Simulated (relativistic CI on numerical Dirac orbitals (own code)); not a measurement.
Radial parameters of Lv XLVI

Computed by Dirac-Coulomb-Breit CI, separate exchange-only KLI orbitals for each configuration, model QED (radiative potential, 1s self-energy scaled to tabulated hydrogen-like ionisation energies up to Z = 110 and extrapolated), unscaled Slater integrals (own radial code, finite nucleus).

Slater integrals F^k, G^k are unscaled and averaged over j, outside the closed core [Kr] 4d10 4f14; ζ comes from projecting the Hamiltonian with its Breit term on Σ l·s of the shell.

- 5s2 5p6 5d3: F^2(5d,5d) = 211730, F^4(5d,5d) = 146940, ζ(5d) = 163010 cm⁻¹; <r>(5d) = 0.4852, <r^2>(5d) = 0.2653 (bohr units).
- 5s2 5p6 5d2 5f: F^2(5d,5d) = 211690, F^4(5d,5d) = 146910, ζ(5d) = 163220, F^2(5d,5f) = 205560, F^4(5d,5f) = 141240, G^1(5d,5f) = 250780, G^3(5d,5f) = 163180, G^5(5d,5f) = 120340, ζ(5f) = 31758 cm⁻¹; <r>(5d) = 0.4852, <r^2>(5d) = 0.2654, <r>(5f) = 0.5002, <r^2>(5f) = 0.284 (bohr units).
- 5s2 5p5 5d4: ζ(5p) = 1.7456e+06, F^2(5d,5d) = 211800, F^4(5d,5d) = 146990, F^2(5p,5d) = 216970, G^1(5p,5d) = 262420, G^3(5p,5d) = 168500, ζ(5d) = 163600 cm⁻¹; <r>(5p) = 0.4475, <r^2>(5p) = 0.2255, <r>(5d) = 0.485, <r^2>(5d) = 0.2651 (bohr units).

Q: Give the Racah parameters of the d shell in 5s2 5p6 5d3.

A: B = F²/49 − 5F⁴/441 = 2655 cm⁻¹ and C = 35F⁴/441 = 11662 cm⁻¹.

Averages of the first 10 configurations, taken without configuration mixing, which lowers the lowest level and can move excited configurations by several eV; other configurations of the list can lie among them:

```tsv
Configuration	Parity	States	Average energy above the lowest level (eV)
5s2 5p6 5d3	even	120	93.3
5s2 5p6 5d2 5f	odd	630	352.9
5s2 5p5 5d4	odd	1260	419.4
5s2 5p6 5d2 5g	even	810	588.8
5s2 5p6 5d2 6s	even	90	433.5
5s 5p6 5d4	even	420	766.6
5s2 5p6 5d 5f 6s	odd	280	694.3
5s2 5p6 5d2 6p	odd	270	592.3
5s 5p6 5d3 5f	odd	3360	1024.7
5s2 5p6 5d 5f 5g	odd	2520	848.7
```

Timing: the calculation behind this took 4.2 s (wall time) on one thread of AMD EPYC 7R43 (Zen 3). The host was shared with other jobs, which can slow a run.
